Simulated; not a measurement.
Reaction (ligand exchange at the Si–O bond): `[NH2][Sc]([NH2])[O][SiH3]` + `NCS` → `[SiH3]NCS` + `[NH2][Sc]([NH2])[OH]`

Gas-phase electronic energies from the program, PBE0-D4/def2-TZVP geometries. CBS: MP2 limit from def2 TZ/QZ plus the TZ coupled-cluster correction, frozen cores. Functionals use def2-TZVPP. B3LYP here is the variant with VWN-RPA as its local correlation; programs differ in this. For Sc outer-core shells are correlated without core-valence functions, which leaves a few kJ/mol of doubt a bond. Scalar relativity is left out up to krypton. One conformer a species, not always the lowest.

```
             level  ΔE (kJ/mol)
          B3LYP-D4         61.3
               PBE         58.8
            r2SCAN         64.3
SCS-MP2/def2-QZVPP         67.0
```

Task: What does CCSD(T)/CBS give? (Best estimate.)

Result: Computed: +65.4 kJ/mol. The listed levels differ from it by -4.1, -6.6, -1.1, 1.6 kJ/mol.

Largest T1 diagnostic among the species: 0.015.

In def2-TZVPP, CCSD(T) changes the Hartree–Fock value by −13.7 kJ/mol (the triples alone add −1.9 kJ/mol) and MP2 changes it by −16.1 kJ/mol. From PBE to PBE0 (25 % exact exchange), in def2-TZVPP and without D4, ΔE moves by +3.5 kJ/mol. The D4 term adds −4.8 kJ/mol with B3LYP and −2.5 kJ/mol with PBE0; it sums over pairs of atoms, weighted by their polarisabilities, and B3LYP, whose exchange is more repulsive, gets the larger term.

CCSD(T)/CBS has its own doubt, a few kJ/mol and more with outer-core shells, so smaller differences from it don't rank the levels.

Wall-clock times of runs on species here (8 to 12 atoms): PBE0-D4/def2-TZVPP single point (4 runs), 1.8 to 4.7 s each; MP2/def2-QZVPP single point (4 runs), 9.5 to 29 s each; PBE0-D4/def2-TZVP relaxation (4 runs), 14 to 30 s each; CCSD(T)/def2-TZVPP single point (4 runs), 24 s to 4.5 min each. They ran on 2 to 4 threads of Arm Neoverse V2 or Intel Xeon Platinum 8259CL. The hosts were shared with other jobs. The program was a development build.
